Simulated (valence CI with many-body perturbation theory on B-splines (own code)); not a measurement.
Rf89+: electric-dipole lines

Computed by valence CI with perturbative core correlation (CI+MBPT): five valence electrons over a frozen Dirac-Fock core [Ne], radial functions for each j: 11 s, 11 p, 10 d, 8 f, 5 g, 2 h, with the one-electron correlation potential Σ1 (screened to all orders), the two-electron term Σ2, the three-electron term Σ3, Breit, model QED; selected single and double excitations, second order for the rest, scaled by the run's own slope (own B-spline code, finite nucleus).

The last digits are not significant, and no measured levels were compared; by estimate large intervals hold to a few tenths of a per cent, small ones and those within an open d or f shell to about a per cent. Among the levels kept, up to 3600 cm⁻¹ of a level comes from second order outside the variational space, and about a tenth of that is noise between levels of different J, which matters for small intervals.

Lines 151 to 200 of 574 in falling wavelength, among levels below 385.22 Ry, chosen from the strongest by gf and those to the six lowest levels. Wavelengths and rates use the calculated energies. Electric multipoles are in the length gauge, E1 and E2 with the static RPA response of the core. Weak lines are less certain than strong ones. Lines between different terms over intervals too small for the method are left out, as are lines whose strength nearly cancels. The highest levels of a list are the least certain.

Levels are named by their leading jj configuration (3d3/2^4 stands for four electrons in 3d with j = 3/2), which in mixed levels can hold well under half, so a name can repeat and another be missing. Letters in brackets count levels of one name in rising energy.

```tsv
λ vac (nm)	Upper	Lower	A (s⁻¹)	S (a.u.)
1.576	(3s^2 3p1/2 3d5/2^2) J=9/2	(3s^2 3p1/2 3p3/2 3d5/2) J=9/2	1.04e+12	2.00e-02
1.576	(3s 3p1/2 3p3/2^2 3d5/2) J=5/2 [f]	(3s 3p1/2 3p3/2^3) J=3/2 [b]	3.14e+12	3.64e-02
1.575	(3s 3p1/2^2 3d5/2^2) J=1/2	(3s 3p1/2^2 3p3/2 3d5/2) J=3/2 [b]	2.29e+12	8.82e-03
1.574	(3s^2 3p1/2 3d5/2^2) J=1/2	(3s^2 3p1/2 3p3/2 3d5/2) J=3/2 [b]	3.35e+12	1.29e-02
1.574	(3s 3p1/2 3p3/2^2 3d5/2) J=7/2 [e]	(3s 3p1/2 3p3/2^3) J=5/2	2.87e+12	4.42e-02
1.572	(3s^2 3p1/2 3d5/2^2) J=3/2	(3s^2 3p1/2 3p3/2 3d5/2) J=5/2 [a]	5.84e+11	4.48e-03
1.572	(3s^2 3p3/2 3d3/2 3d5/2) J=7/2 [c]	(3s^2 3p3/2^2 3d3/2) J=5/2	3.07e+12	4.71e-02
1.571	(3s 3p1/2^2 3d3/2 3d5/2) J=3/2 [a]	(3s 3p1/2^2 3p3/2 3d3/2) J=3/2 [a]	4.72e+11	3.61e-03
1.570	(3s^2 3p3/2 3d3/2 3d5/2) J=3/2 [c]	(3s^2 3p3/2^2 3d3/2) J=1/2	2.21e+12	1.69e-02
1.570	(3s^2 3p1/2 3d3/2 3d5/2) J=7/2 [b]	(3s^2 3p1/2 3p3/2 3d3/2) J=5/2 [b]	2.01e+12	3.07e-02
1.569	(3s^2 3p3/2^2 3d5/2) J=5/2 [b]	(3s^2 3p3/2^3) J=3/2	4.49e+12	5.14e-02
1.569	(3s^2 3p1/2 3p3/2 3d5/2) J=5/2 [b]	(3s^2 3p1/2 3p3/2^2) J=3/2	3.19e+12	3.65e-02
1.569	(3s 3p1/2^2 3d5/2^2) J=1/2	(3s 3p1/2^2 3p3/2 3d5/2) J=1/2	1.09e+12	4.16e-03
1.568	(3s 3p1/2 3p3/2^2 3d5/2) J=3/2 [b]	(3s 3p1/2 3p3/2^3) J=3/2 [a]	1.03e+12	7.86e-03
1.565	(3s 3p1/2 3p3/2^2 3d5/2) J=3/2 [e]	(3s 3p1/2 3p3/2^3) J=1/2	2.44e+12	1.85e-02
1.565	(3s^2 3p1/2 3d5/2^2) J=5/2	(3s^2 3p1/2 3p3/2 3d5/2) J=5/2 [a]	2.32e+12	2.64e-02
1.565	(3s 3p1/2 3p3/2^2 3d5/2) J=5/2 [e]	(3s 3p1/2 3p3/2^3) J=5/2	1.05e+12	1.19e-02
1.562	(3s 3p1/2^2 3d5/2^2) J=5/2	(3s 3p1/2^2 3p3/2 3d5/2) J=5/2	2.31e+12	2.61e-02
1.562	(3s^2 3p1/2 3d5/2^2) J=3/2	(3s^2 3p1/2 3p3/2 3d5/2) J=3/2 [a]	2.63e+12	1.97e-02
1.560	(3s^2 3p1/2 3d3/2 3d5/2) J=5/2 [b]	(3s^2 3p1/2 3p3/2 3d3/2) J=3/2 [a]	3.09e+11	3.47e-03
1.559	(3s^2 3p1/2 3p3/2 3d5/2) J=3/2 [b]	(3s^2 3p1/2 3p3/2^2) J=5/2	2.74e+11	2.05e-03
1.558	(3s 3p1/2^2 3d5/2^2) J=3/2	(3s 3p1/2^2 3p3/2 3d5/2) J=3/2 [a]	1.51e+12	1.12e-02
1.556	(3s 3p1/2^2 3d3/2 3d5/2) J=7/2 [b]	(3s 3p1/2^2 3p3/2 3d3/2) J=7/2	2.38e+11	3.53e-03
1.556	(3s^2 3p3/2 3d3/2 3d5/2) J=3/2 [c]	(3s^2 3p3/2^2 3d3/2) J=3/2 [a]	7.90e+11	5.87e-03
1.555	(3s 3p1/2^2 3p3/2 3d5/2) J=7/2 [b]	(3s 3p1/2^2 3p3/2^2) J=5/2	8.98e+11	1.33e-02
1.555	(3s 3p1/2 3p3/2^2 3d5/2) J=5/2 [c]	(3s 3p1/2 3p3/2^3) J=3/2 [a]	1.67e+12	1.85e-02
1.553	(3s^2 3p1/2 3d5/2^2) J=7/2	(3s^2 3p1/2 3p3/2 3d5/2) J=7/2 [a]	1.14e+12	1.69e-02
1.553	(3s^2 3p3/2 3d3/2 3d5/2) J=5/2 [c]	(3s^2 3p3/2^2 3d3/2) J=5/2	7.99e+11	8.86e-03
1.552	(3s 3p1/2^2 3d5/2^2) J=9/2	(3s 3p1/2^2 3p3/2 3d5/2) J=9/2	1.01e+12	1.86e-02
1.548	(3s^2 3p3/2 3d3/2 3d5/2) J=9/2 [b]	(3s^2 3p3/2^2 3d3/2) J=7/2	3.42e+12	6.26e-02
1.546	(3s^2 3p3/2 3d3/2 3d5/2) J=5/2 [d]	(3s^2 3p3/2^2 3d3/2) J=3/2 [a]	3.42e+11	3.75e-03
1.538	(3s 3p1/2^2 3d3/2 3d5/2) J=5/2 [b]	(3s 3p1/2^2 3p3/2 3d3/2) J=5/2 [a]	5.08e+11	5.47e-03
1.529	(3s^2 3p1/2 3p3/2 3d5/2) J=3/2 [b]	(3s^2 3p1/2 3p3/2^2) J=3/2	7.92e+08	5.59e-06
1.522	(3s^2 3p1/2 3p3/2 3d5/2) J=1/2	(3s^2 3p1/2 3p3/2^2) J=3/2	2.55e+11	8.88e-04
1.037	(3s^2 3p1/2 3p3/2^2) J=5/2	(3s^2 3p1/2^2 3d5/2) J=5/2	1.11e+09	3.68e-06
0.7721	(3s^2 3p1/2 3p3/2^2) J=5/2	(3s^2 3p1/2^2 3d3/2) J=3/2	2.38e+10	3.24e-05
0.6663	(3s 3p1/2^2 3p3/2 3d3/2) J=7/2	(3s^2 3p1/2^2 3d5/2) J=5/2	1.43e+11	1.67e-04
0.6584	(3s 3p1/2^2 3p3/2 3d3/2) J=3/2 [b]	(3s^2 3p1/2^2 3d5/2) J=5/2	1.58e+10	8.90e-06
0.6577	(3s^2 3p1/2 3d3/2^2) J=5/2	(3s^2 3p1/2^2 3d5/2) J=5/2	1.75e+10	1.48e-05
0.6431	(3s 3p1/2^2 3p3/2 3d3/2) J=5/2 [b]	(3s^2 3p1/2^2 3d5/2) J=5/2	1.00e+10	7.88e-06
0.6205	(3s^2 3p1/2 3d3/2^2) J=3/2	(3s^2 3p1/2^2 3d5/2) J=5/2	1.92e+10	9.07e-06
0.5661	(3s 3p1/2 3p3/2^2 3d5/2) J=7/2 [a]	(3s^2 3p1/2 3p3/2 3d5/2) J=5/2 [b]	4.38e+12	3.13e-03
0.5603	(3s 3p1/2 3p3/2^2 3d5/2) J=7/2 [a]	(3s^2 3p1/2 3p3/2 3d5/2) J=5/2 [a]	1.74e+12	1.21e-03
0.5600	(3s 3p1/2 3p3/2^2 3d3/2) J=5/2 [b]	(3s^2 3p1/2 3p3/2 3d3/2) J=3/2 [c]	5.53e+12	2.88e-03
0.5593	(3s 3p1/2 3p3/2^2 3d5/2) J=9/2 [b]	(3s^2 3p1/2 3p3/2 3d5/2) J=7/2 [b]	5.26e+12	4.54e-03
0.5572	(3s 3p1/2 3p3/2^3) J=3/2 [a]	(3s^2 3p1/2 3p3/2^2) J=1/2	7.42e+11	2.54e-04
0.5550	(3s 3p1/2 3p3/2^2 3d5/2) J=9/2 [a]	(3s^2 3p1/2 3p3/2 3d5/2) J=7/2 [a]	1.26e+13	1.07e-02
0.5549	(3s 3p1/2 3p3/2^2 3d3/2) J=5/2 [a]	(3s^2 3p1/2 3p3/2 3d3/2) J=3/2 [b]	3.79e+12	1.92e-03
0.5549	(3s 3p1/2 3p3/2^2 3d5/2) J=1/2 [b]	(3s^2 3p1/2 3p3/2 3d5/2) J=3/2 [b]	9.46e+12	1.59e-03
0.5546	(3s 3p1/2 3p3/2^2 3d3/2) J=5/2 [c]	(3s^2 3p1/2 3p3/2 3d3/2) J=3/2 [c]	3.34e+12	1.69e-03
```

Timing: a run of the calculation behind this took 2.4 min (wall time) on one thread of Arm Neoverse V2. The host was shared, so the time is rough.
